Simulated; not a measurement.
Hs4+, configuration [Rn] 5f14 6d4.

Calculated with a radial shooting solver on a logarithmic mesh with Libxc functionals: Dirac Kohn-Sham, PBE, spin-unpolarised, spherical densities, finite nucleus; open shells fill j = l - 1/2 first; Fermi nuclear charge, rms radius 5.97 fm (estimated from 0.836 A^(1/3) + 0.57 fm).

Energy parts (hartree):
part                        energy
total                  -42857.9538
kinetic                 58841.0344
electron-nucleus      -116370.6025
Hartree                 15323.0793
exchange-correlation     -651.4648

Orbitals (lengths in bohr, moments of r in powers of bohr; <r^-3> diverges for s and p1/2):
[
 {"orbital": "1s1/2", "occ.": "2", "eigenvalue (hartree)": "-6376.561", "<r>": "0.01052", "<r^-3>": "-", "<1/r>": "169.8", "<r^4>": "7.873e-08"},
 {"orbital": "2s1/2", "occ.": "2", "eigenvalue (hartree)": "-1273.882", "<r>": "0.04319", "<r^-3>": "-", "<1/r>": "44.90", "<r^4>": "9.692e-06"},
 {"orbital": "2p1/2", "occ.": "2", "eigenvalue (hartree)": "-1239.015", "<r>": "0.03386", "<r^-3>": "-", "<1/r>": "45.29", "<r^4>": "5.157e-06"},
 {"orbital": "2p3/2", "occ.": "4", "eigenvalue (hartree)": "-914.4469", "<r>": "0.04655", "<r^-3>": "64350", "<1/r>": "27.52", "<r^4>": "0.00001385"},
 {"orbital": "3s1/2", "occ.": "2", "eigenvalue (hartree)": "-338.6464", "<r>": "0.1139", "<r^-3>": "-", "<1/r>": "15.89", "<r^4>": "0.0003470"},
 {"orbital": "3p1/2", "occ.": "2", "eigenvalue (hartree)": "-321.7885", "<r>": "0.1056", "<r^-3>": "-", "<1/r>": "15.89", "<r^4>": "0.0002824"},
 {"orbital": "3p3/2", "occ.": "4", "eigenvalue (hartree)": "-243.9828", "<r>": "0.1282", "<r^-3>": "17180", "<1/r>": "11.16", "<r^4>": "0.0005761"},
 {"orbital": "3d3/2", "occ.": "4", "eigenvalue (hartree)": "-217.5296", "<r>": "0.1095", "<r^-3>": "3105", "<1/r>": "11.06", "<r^4>": "0.0003495"},
 {"orbital": "3d5/2", "occ.": "6", "eigenvalue (hartree)": "-203.6281", "<r>": "0.1158", "<r^-3>": "2133", "<1/r>": "10.30", "<r^4>": "0.0004208"},
 {"orbital": "4s1/2", "occ.": "2", "eigenvalue (hartree)": "-95.56689", "<r>": "0.2447", "<r^-3>": "-", "<1/r>": "6.783", "<r^4>": "0.006579"},
 {"orbital": "4p1/2", "occ.": "2", "eigenvalue (hartree)": "-87.42858", "<r>": "0.2404", "<r^-3>": "-", "<1/r>": "6.698", "<r^4>": "0.006393"},
 {"orbital": "4p3/2", "occ.": "4", "eigenvalue (hartree)": "-65.59690", "<r>": "0.2822", "<r^-3>": "4945", "<1/r>": "5.086", "<r^4>": "0.01185"},
 {"orbital": "4d3/2", "occ.": "4", "eigenvalue (hartree)": "-52.87918", "<r>": "0.2741", "<r^-3>": "867.8", "<1/r>": "4.917", "<r^4>": "0.01140"},
 {"orbital": "4d5/2", "occ.": "6", "eigenvalue (hartree)": "-49.21832", "<r>": "0.2855", "<r^-3>": "575.7", "<1/r>": "4.648", "<r^4>": "0.01329"},
 {"orbital": "4f5/2", "occ.": "6", "eigenvalue (hartree)": "-32.48976", "<r>": "0.2655", "<r^-3>": "154.5", "<1/r>": "4.427", "<r^4>": "0.01128"},
 {"orbital": "4f7/2", "occ.": "8", "eigenvalue (hartree)": "-31.42994", "<r>": "0.2708", "<r^-3>": "140.9", "<1/r>": "4.326", "<r^4>": "0.01212"},
 {"orbital": "5s1/2", "occ.": "2", "eigenvalue (hartree)": "-24.81220", "<r>": "0.4882", "<r^-3>": "-", "<1/r>": "3.118", "<r^4>": "0.09904"},
 {"orbital": "5p1/2", "occ.": "2", "eigenvalue (hartree)": "-21.26114", "<r>": "0.4981", "<r^-3>": "-", "<1/r>": "3.013", "<r^4>": "0.1099"},
 {"orbital": "5p3/2", "occ.": "4", "eigenvalue (hartree)": "-15.21311", "<r>": "0.5823", "<r^-3>": "1361", "<1/r>": "2.387", "<r^4>": "0.2049"},
 {"orbital": "5d3/2", "occ.": "4", "eigenvalue (hartree)": "-10.03154", "<r>": "0.6224", "<r^-3>": "212.1", "<1/r>": "2.178", "<r^4>": "0.2850"},
 {"orbital": "5d5/2", "occ.": "6", "eigenvalue (hartree)": "-9.15839", "<r>": "0.6489", "<r^-3>": "137.6", "<1/r>": "2.066", "<r^4>": "0.3372"},
 {"orbital": "6s1/2", "occ.": "2", "eigenvalue (hartree)": "-5.34651", "<r>": "1.026", "<r^-3>": "-", "<1/r>": "1.349", "<r^4>": "1.945"},
 {"orbital": "6p1/2", "occ.": "2", "eigenvalue (hartree)": "-4.14873", "<r>": "1.108", "<r^-3>": "-", "<1/r>": "1.234", "<r^4>": "2.719"},
 {"orbital": "5f5/2", "occ.": "6", "eigenvalue (hartree)": "-3.18439", "<r>": "0.7912", "<r^-3>": "25.12", "<1/r>": "1.651", "<r^4>": "0.9433"},
 {"orbital": "5f7/2", "occ.": "8", "eigenvalue (hartree)": "-3.01890", "<r>": "0.8114", "<r^-3>": "22.39", "<1/r>": "1.607", "<r^4>": "1.051"},
 {"orbital": "6p3/2", "occ.": "4", "eigenvalue (hartree)": "-3.00979", "<r>": "1.340", "<r^-3>": "240.3", "<1/r>": "0.9721", "<r^4>": "5.834"},
 {"orbital": "6d3/2", "occ.": "4", "eigenvalue (hartree)": "-1.65861", "<r>": "1.721", "<r^-3>": "23.93", "<1/r>": "0.7406", "<r^4>": "17.31"},
 {"orbital": "6d5/2", "occ.": "0", "eigenvalue (hartree)": "-1.56251", "<r>": "1.809", "<r^-3>": "15.01", "<1/r>": "0.7001", "<r^4>": "21.03"},
 {"orbital": "7s1/2", "occ.": "0", "eigenvalue (hartree)": "-1.54672", "<r>": "2.319", "<r^-3>": "-", "<1/r>": "0.5558", "<r^4>": "49.49"},
 {"orbital": "7p1/2", "occ.": "0", "eigenvalue (hartree)": "-1.24406", "<r>": "2.616", "<r^-3>": "-", "<1/r>": "0.4892", "<r^4>": "80.69"},
 {"orbital": "7p3/2", "occ.": "0", "eigenvalue (hartree)": "-1.04699", "<r>": "3.045", "<r^-3>": "45.01", "<1/r>": "0.4153", "<r^4>": "145.3"}
]

The highest occupied level is 6d3/2 at -45.133 eV. The density falls to 0.001 e/bohr^3 at r = 3.38 bohr. For comparison, the ionisation energy in NIST's Atomic Spectra Database is 51.2 eV (semi-empirical). In exact Kohn-Sham theory the highest level is minus the ionisation energy, but local and semilocal functionals leave it too shallow, through self-interaction and a potential that decays too fast; potentials with the right tail come closer. Summed over all electrons, <r^2> = 47.37 bohr^2, which gives a Langevin (diamagnetic) susceptibility term of -37.5 x 10^-6 cm^3/mol.

Beside tabulated values, note that spin-unpolarised runs miss the spin-polarisation part of the exchange energy of open shells.

The run behind this took 0.28 s of wall time on one thread (processor not recorded).
